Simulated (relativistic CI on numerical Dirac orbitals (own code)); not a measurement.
## Calculated levels, Ac LXXII

Computed by Dirac-Coulomb-Breit CI, KLI orbitals optimised for each configuration, model QED (radiative potential, 1s self-energy scaled to tabulated hydrogen-like ionisation energies), unscaled Slater integrals (own radial code, finite nucleus).

Configurations in the expansion (outside the closed core [Ne]): 3s2 3p6, 3s2 3p5 3d, 3s 3p6 3d, 3s2 3p5 4s, 3s2 3p5 4p, 3s2 3p5 4d, 3s2 3p5 4f, 3s 3p6 4s, 3p6 3d 4p, 3s 3p6 4p, 3s 3p6 4d, 3s 3p6 4f, 3s2 3p5 5s, 3s2 3p5 5p, 3s2 3p5 5d, 3s2 3p5 5f, 3s2 3p5 5g, 3s 3p6 5s, 3s 3p6 5p, 3s2 3p5 6s, 3s 3p6 5d, 3s2 3p5 6p, 3p6 3d2, 3p5 3d3, 3p5 3d2 4s, 3p5 3d2 4p, 3p5 3d2 4d, 3p5 3d2 4f, 3p6 3d 4s, 3p5 3d 4s2, 3p5 3d 4s 4p, 3p5 3d 4s 4d, 3p5 3d 4s 4f. Double excitations out of closed p, d and f shells are left out; levels of such configurations are missing from the list, as are those of other unlisted configurations, and high levels can miss mixing partners. These lack a partner that the ground configuration has and come out too high: 3s2 3p5 5s, 3s2 3p5 5p, 3s2 3p5 5d, 3s2 3p5 5f, 3s2 3p5 5g.

| No. | Configuration | Term | J | E (eV) | % | Next component (%) | jj configuration (%) |
| --- | --- | --- | --- | --- | --- | --- | --- |
| 1 | 3s2 3p6 | 1S | 0 | 0.00 | 100 |  | closed (100) |
| 2 | 3s2 3p5 3d | 3P° | 0 | 302.48 | 100 |  | 3p3/2^3 3d3/2 (100) |
| 3 | 3s2 3p5 3d | 3P° | 1 | 318.17 | 63 | 35 3D° | 3p3/2^3 3d3/2 (99) |
| 4 | 3s2 3p5 3d | 3F° | 3 | 321.04 | 55 | 39 1F° | 3p3/2^3 3d3/2 (100) |
| 5 | 3s2 3p5 3d | 3D° | 2 | 326.93 | 53 | 19 3F° | 3p3/2^3 3d3/2 (100) |
| 6 | 3s2 3p5 3d | 3F° | 4 | 496.45 | 100 |  | 3p3/2^3 3d5/2 (100) |
| 7 | 3s2 3p5 3d | 1D° | 2 | 504.00 | 47 | 43 3P° | 3p3/2^3 3d5/2 (100) |
| 8 | 3s2 3p5 3d | 3D° | 3 | 518.01 | 70 | 28 1F° | 3p3/2^3 3d5/2 (100) |
| 9 | 3s2 3p5 3d | 1P° | 1 | 555.66 | 57 | 23 3P° | 3p3/2^3 3d5/2 (98) |
| 10 | 3s2 3p5 3d | 3F° | 2 | 1170.72 | 74 | 21 1D° | 3p1/2 3p3/2^4 3d3/2 (100) |
| 11 | 3s2 3p5 3d | 3D° | 1 | 1218.42 | 46 | 40 1P° | 3p1/2 3p3/2^4 3d3/2 (100) |
| 12 | 3s2 3p5 3d | 3P° | 2 | 1357.81 | 46 | 37 3D° | 3p1/2 3p3/2^4 3d5/2 (100) |
| 13 | 3s2 3p5 3d | 3F° | 3 | 1364.06 | 43 | 34 1F° | 3p1/2 3p3/2^4 3d5/2 (100) |
| 14 | 3s 3p6 3d | 3D | 1 | 1468.22 | 100 |  | 3s 3d3/2 (100) |
| 15 | 3s 3p6 3d | 3D | 2 | 1477.51 | 67 | 33 1D | 3s 3d3/2 (99) |
| 16 | 3s 3p6 3d | 3D | 3 | 1652.59 | 100 |  | 3s 3d5/2 (100) |
| 17 | 3s 3p6 3d | 1D | 2 | 1670.79 | 67 | 33 3D | 3s 3d5/2 (99) |
| 18 | 3p6 3d2 | 3F | 2 | 2957.34 | 71 | 25 1D | 3d3/2^2 (100) |
| 19 | 3p6 3d2 | 3P | 0 | 2989.99 | 66 | 34 1S | 3d3/2^2 (100) |
| 20 | 3p6 3d2 | 3F | 3 | 3136.63 | 100 |  | 3d3/2 3d5/2 (100) |
| 21 | 3p6 3d2 | 3P | 2 | 3150.72 | 50 | 27 1D | 3d3/2 3d5/2 (100) |
| 22 | 3p6 3d2 | 1G | 4 | 3154.53 | 75 | 25 3F | 3d3/2 3d5/2 (100) |
| 23 | 3p6 3d2 | 3P | 1 | 3157.93 | 100 |  | 3d3/2 3d5/2 (100) |
| 24 | 3p5 3d3 | 3D° | 2 | 3265.08 | 28 | 17 5F° | 3p3/2^3 3d3/2^3 (99) |
| 25 | 3p5 3d3 | 5D° | 1 | 3273.65 | 24 | 23 3P° | 3p3/2^3 3d3/2^3 (97) |
| 26 | 3p5 3d3 | 3P° | 0 | 3277.42 | 50 | 43 5D° | 3p3/2^3 3d3/2^3 (99) |
| 27 | 3p5 3d3 | 3F° | 3 | 3278.02 | 25 | 19 3G° | 3p3/2^3 3d3/2^3 (99) |
| 28 | 3p6 3d2 | 3F | 4 | 3326.44 | 75 | 25 1G | 3d5/2^2 (100) |
| 29 | 3p6 3d2 | 1D | 2 | 3338.94 | 48 | 46 3P | 3d5/2^2 (100) |
| 30 | 3p6 3d2 | 1S | 0 | 3371.11 | 66 | 34 3P | 3d5/2^2 (100) |
| 31 | 3p5 3d3 | 5F° | 3 | 3432.07 | 38 | 22 3D° | 3p3/2^3 3d3/2^2 3d5/2 (99) |
| 32 | 3p5 3d3 | 5G° | 4 | 3439.28 | 34 | 22 3F° | 3p3/2^3 3d3/2^2 3d5/2 (99) |
| 33 | 3p5 3d3 | 5S° | 2 | 3441.62 | 24 | 23 3P° | 3p3/2^3 3d3/2^2 3d5/2 (99) |
| 34 | 3p5 3d3 | 5D° | 2 | 3446.43 | 41 | 27 3F° | 3p3/2^3 3d3/2^2 3d5/2 (98) |
| 35 | 3p5 3d3 | 5D° | 1 | 3447.94 | 40 | 34 3D° | 3p3/2^3 3d3/2^2 3d5/2 (99) |
| 36 | 3p5 3d3 | 3H° | 6 | 3448.75 | 42 | 26 3I° | 3p3/2^3 3d3/2^2 3d5/2 (100) |
| 37 | 3p5 3d3 | 3G° | 5 | 3449.38 | 33 | 33 3H° | 3p3/2^3 3d3/2^2 3d5/2 (99) |
| 38 | 3p5 3d3 | 3G° | 3 | 3451.19 | 42 | 19 3F° | 3p3/2^3 3d3/2^2 3d5/2 (99) |
| 39 | 3p5 3d3 | 5D° | 0 | 3451.29 | 40 | 39 3P° | 3p3/2^3 3d3/2^2 3d5/2 (98) |
| 40 | 3p5 3d3 | 3F° | 4 | 3451.99 | 28 | 23 3H° | 3p3/2^3 3d3/2^2 3d5/2 (99) |
| 41 | 3p5 3d3 | 3G° | 4 | 3459.91 | 37 | 22 3F° | 3p3/2^3 3d3/2^2 3d5/2 (99) |
| 42 | 3p5 3d3 | 3D° | 2 | 3462.63 | 33 | 24 5D° | 3p3/2^3 3d3/2^2 3d5/2 (99) |
| 43 | 3p5 3d3 | 3S° | 1 | 3463.92 | 32 | 25 3P° | 3p3/2^3 3d3/2^2 3d5/2 (99) |
| 44 | 3p5 3d3 | 3G° | 3 | 3464.60 | 26 | 25 3F° | 3p3/2^3 3d3/2^2 3d5/2 (98) |
| 45 | 3p5 3d3 | 1H° | 5 | 3469.74 | 32 | 31 3G° | 3p3/2^3 3d3/2^2 3d5/2 (99) |
| 46 | 3p5 3d3 | 3F° | 4 | 3487.77 | 45 | 21 5D° | 3p3/2^3 3d3/2^2 3d5/2 (98) |
| 47 | 3p5 3d3 | 3P° | 2 | 3493.07 | 28 | 22 3D° | 3p3/2^3 3d3/2^2 3d5/2 (99) |
| 48 | 3p5 3d3 | 3D° | 1 | 3502.94 | 45 | 16 5F° | 3p3/2^3 3d3/2^2 3d5/2 (98) |
| 49 | 3p5 3d3 | 3G° | 3 | 3503.74 | 43 | 26 1F° | 3p3/2^3 3d3/2^2 3d5/2 (98) |
| 50 | 3p5 3d3 | 3F° | 2 | 3506.54 | 47 | 22 1D° | 3p3/2^3 3d3/2^2 3d5/2 (99) |
| 51 | 3p5 3d3 | 3D° | 3 | 3508.29 | 33 | 24 3G° | 3p3/2^3 3d3/2^2 3d5/2 (99) |
| 52 | 3p5 3d3 | 3D° | 1 | 3541.58 | 38 | 31 1P° | 3p3/2^3 3d3/2^2 3d5/2 (98) |
| 53 | 3p5 3d3 | 5F° | 4 | 3614.18 | 33 | 23 5D° | 3p3/2^3 3d3/2 3d5/2^2 (99) |
| 54 | 3p5 3d3 | 5G° | 5 | 3619.55 | 48 | 19 5F° | 3p3/2^3 3d3/2 3d5/2^2 (99) |
| 55 | 3p5 3d3 | 3D° | 2 | 3623.54 | 31 | 29 3F° | 3p3/2^3 3d3/2 3d5/2^2 (100) |
| 56 | 3p5 3d3 | 5G° | 6 | 3624.07 | 48 | 23 3I° | 3p3/2^3 3d3/2 3d5/2^2 (99) |
| 57 | 3p5 3d3 | 3I° | 7 | 3632.46 | 100 |  | 3p3/2^3 3d3/2 3d5/2^2 (100) |
| 58 | 3p5 3d3 | 3G° | 5 | 3634.46 | 36 | 30 3H° | 3p3/2^3 3d3/2 3d5/2^2 (99) |
| 59 | 3p5 3d3 | 3G° | 3 | 3634.59 | 24 | 21 1F° | 3p3/2^3 3d3/2 3d5/2^2 (99) |
| 60 | 3p5 3d3 | 3F° | 4 | 3635.73 | 29 | 26 3G° | 3p3/2^3 3d3/2 3d5/2^2 (99) |
| 61 | 3p5 3d3 | 3P° | 1 | 3636.02 | 61 | 20 5D° | 3p3/2^3 3d3/2 3d5/2^2 (99) |
| 62 | 3p5 3d3 | 3D° | 2 | 3636.65 | 32 | 15 5P° | 3p3/2^3 3d3/2 3d5/2^2 (99) |
| 63 | 3p5 3d3 | 3D° | 3 | 3643.42 | 40 | 25 5D° | 3p3/2^3 3d3/2 3d5/2^2 (99) |
| 64 | 3p5 3d3 | 3F° | 4 | 3648.18 | 44 | 16 3H° | 3p3/2^3 3d3/2 3d5/2^2 (99) |
| 65 | 3p5 3d3 | 3H° | 6 | 3649.01 | 70 | 23 1I° | 3p3/2^3 3d3/2 3d5/2^2 (100) |
| 66 | 3p5 3d3 | 3F° | 3 | 3650.82 | 44 | 30 3D° | 3p3/2^3 3d3/2 3d5/2^2 (99) |
| 67 | 3p5 3d3 | 3G° | 5 | 3651.42 | 68 | 17 1H° | 3p3/2^3 3d3/2 3d5/2^2 (100) |
| 68 | 3p5 3d3 | 1G° | 4 | 3652.06 | 35 | 26 3G° | 3p3/2^3 3d3/2 3d5/2^2 (99) |
| 69 | 3p5 3d3 | 3D° | 1 | 3652.10 | 54 | 16 1P° | 3p3/2^3 3d3/2 3d5/2^2 (100) |
| 70 | 3p5 3d3 | 3P° | 0 | 3659.78 | 76 | 24 5D° | 3p3/2^3 3d3/2 3d5/2^2 (99) |

Energies count from the lowest computed level; ° marks odd parity. Filled j subshells are mostly left out of the jj labels.

The mean weight of the leading LS term, summed over parents, in these 70 levels is 52 %, and that of the leading jj configuration (from the same eigenvectors) 99 %, so jj coupling describes them better and the LS labels are nominal.

At this charge energies of transitions that change n are usually good to better than 1 %, and those within a shell (Δn = 0) to a few per cent.

LS names give the leading component of a level, which can be under half, so a name can repeat, a term be missing and a line seem to break the LS rules.

The run behind this took 3.3 s of wall time on one thread of Arm Neoverse V2. The host was shared with other jobs.
